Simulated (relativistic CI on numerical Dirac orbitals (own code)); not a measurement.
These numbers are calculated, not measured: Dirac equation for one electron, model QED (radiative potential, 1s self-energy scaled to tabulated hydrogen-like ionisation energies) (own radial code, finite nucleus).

CI space: 1s, 2s, 2p, 3s, 3p, 3d, 4s, 4p, 4d, 4f, 5s, 5p, 5d, 5f, 5g, 6s, 6p, 6d. Levels of other configurations are missing.

Outline of the computed level scheme of Lv CXVI. Lowest level of each configuration: 1s 2S_1/2 at 0 eV; 2p 2P°_1/2 at 172130 eV; 2s 2S_1/2 at 172716 eV; 3p 2P°_1/2 at 209323 eV; 3s 2S_1/2 at 209491 eV; 3d 2D_3/2 at 213922 eV; 4p 2P°_1/2 at 221570 eV; 4s 2S_1/2 at 221637 eV; 4d 2D_3/2 at 223459 eV.

Some strong electric-dipole decays among the lowest 14 levels: 2p 2P°_1/2 → 1s 2S_1/2 (1.2e+17 s⁻¹); 2p 2P°_3/2 → 1s 2S_1/2 (8.6e+16 s⁻¹); 3p 2P°_3/2 → 1s 2S_1/2 (2.6e+16 s⁻¹); 3p 2P°_1/2 → 1s 2S_1/2 (2.1e+16 s⁻¹); 3d 2D_3/2 → 2p 2P°_1/2 (1.3e+16 s⁻¹); 3d 2D_5/2 → 2p 2P°_3/2 (1.1e+16 s⁻¹); 4p 2P°_3/2 → 1s 2S_1/2 (1.1e+16 s⁻¹); 3p 2P°_1/2 → 2s 2S_1/2 (8.2e+15 s⁻¹).

A run of the calculation behind this needed 2.3 s on one thread (processor not recorded).
